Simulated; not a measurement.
`BC(F)Br` + `[OH][Al]([Cl])[Cl]` → `B[O][Al]([Cl])[Cl]` + `FCBr` at 400 K and 1 bar (ligand exchange at a B–C bond).

Gas-phase electronic energies from the program, PBE0-D4/def2-TZVP geometries. CCSD(T)/CBS is the MP2 limit (def2-TZVPP, def2-QZVPP) plus CCSD(T) − MP2 in def2-TZVPP, frozen cores. For Br outer-core shells are correlated without core-valence functions, which leaves a few kJ/mol of doubt a bond. Scalar relativity is left out up to krypton. One conformer a species, not always the lowest. Close contacts that the SMILES don't draw, and that count in the energies: Br···B 2.28 Å in `BC(F)Br`.

```json
{"species": "`BC(F)Br`", "CCSD(T)/CBS energy (Eh)": "-2737.73143", "H − E (kJ/mol)": "131.5", "S (J/(mol·K))": "325.8"}
{"species": "`[OH][Al]([Cl])[Cl]`", "CCSD(T)/CBS energy (Eh)": "-1237.55309", "H − E (kJ/mol)": "70.3", "S (J/(mol·K))": "347.5"}
{"species": "`B[O][Al]([Cl])[Cl]`", "CCSD(T)/CBS energy (Eh)": "-1262.97636", "H − E (kJ/mol)": "107.8", "S (J/(mol·K))": "394.3"}
{"species": "`FCBr`", "CCSD(T)/CBS energy (Eh)": "-2712.35054", "H − E (kJ/mol)": "97.1", "S (J/(mol·K))": "291.3"}
```

H − E and S are ideal-gas, rigid-rotor, harmonic terms from PBE0-D4/def2-TZVP, for one conformer and one mirror image of each species. 1 Eh = 2625.50 kJ/mol, R = 8.31446 J/(mol·K).

By hand: ΔE, ΔH, ΔS and ΔG.

ΔE = (-1262.97636) + (-2712.35054) − (-2737.73143) − (-1237.55309) = -0.04238 Eh = -111.3 kJ/mol. Δ(H − E) = 107.8 + 97.1 − 131.5 − 70.3 = 3.1, so ΔH = -108.2 kJ/mol. ΔS = 394.3 + 291.3 − 325.8 − 347.5 = 12.3 J/(mol·K). ΔG = -108.2 − 400 × (12.3)/1000 = -113.1 kJ/mol.

By hand: the equilibrium constant, and the temperature at which ΔG would vanish if ΔH and ΔS stayed fixed.

log₁₀ K = −ΔG/(RT ln 10) = 14.8. ΔH and −TΔS have one sign here, so there is no such temperature.

The number of gas molecules stays the same, so ΔS is small and ΔH decides. A doubt of 5 kJ/mol in ΔE shifts log₁₀ K by 0.7 here. Other conformers and mirror images would add mixing entropy, several J/(mol·K) or more a flexible species. These are equilibria of isolated gas molecules and say nothing of rates. Largest T1 diagnostic: 0.011 (customary marks: 0.02 for closed shells, 0.045 for open ones).

ΔS is within the doubt of such terms, so its sign, and with it that verdict, could turn.

Wall times of runs on species here (5 to 7 atoms): PBE0-D4/def2-TZVPP single point (4 runs), 0.85 to 4.6 s each; MP2/def2-QZVPP single point (4 runs), 5.5 to 22 s each; PBE0-D4/def2-TZVP relaxation (4 runs), 6.5 to 39 s each; CCSD(T)/def2-TZVPP single point (4 runs), 4.7 s to 1.8 min each; PBE0-D4/def2-TZVP vibrational analysis (4 runs), 14 s to 2.4 min each. They ran on 2 to 4 threads of Arm Neoverse V1 (where recorded). Some hosts were shared, so the times are rough. The program was a development build.
